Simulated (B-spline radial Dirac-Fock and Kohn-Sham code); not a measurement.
## Kohn-Sham estimates against Dirac-Fock for the levels of U

System: atomic uranium, configuration [Rn] 5f3 6d3 (an excited configuration).

The density-functional columns are spherical, spin-unpolarised Dirac-Kohn-Sham results without Breit or QED terms: −ε is minus the orbital energy of the initial state and ΔSCF the difference of two total energies. The reference in the last column comes from Dirac-Fock ΔSCF + Breit + QED. All numbers are from a B-spline atomic structure program, in eV; a selection of levels is shown. For the 1s level of heavy atoms much of the gap between ΔSCF and the reference is the Breit and QED part, -735.9 eV here; for other levels the error of the functional can be larger.

```
level    LDA −ε  LDA ΔSCF  Dirac-Fock
   1s  115559.4  116327.0    115595.5
   2s   21584.8   21730.5     21767.4
2p1/2   20842.5   21034.5     20951.8
2p3/2   17019.8   17168.1     17170.0
   3s    5447.4    5490.0      5560.6
3p1/2    5103.8    5150.3      5192.3
3p3/2    4223.2    4262.7      4313.3
3d3/2    3667.9    3716.3      3733.3
3d5/2    3489.0    3535.0      3557.3
   4s    1385.8    1403.7      1452.2
4p1/2    1230.0    1248.0      1285.8
4p3/2    1000.2    1016.3      1054.7
4d3/2     748.9     765.2       788.6
4d5/2     706.6     722.4       746.1
4f5/2     376.2     392.6       394.4
4f7/2     365.1     381.4       383.7
   5s     307.1     315.3       330.8
5p1/2     246.3     254.2       264.2
5p3/2     191.6     198.7       210.3
5d3/2     102.0     108.4       109.6
5d5/2     93.90     100.1       101.5
   5f      2.04      6.39        3.52
   6s     46.28     50.58       52.58
6p1/2     28.71     32.73       31.87
6p3/2     19.85     23.56       22.91
   6d      1.74      4.39        2.93
```

Values without a named source are computed, but for edge energies of neutral atoms, which are taken from tables.
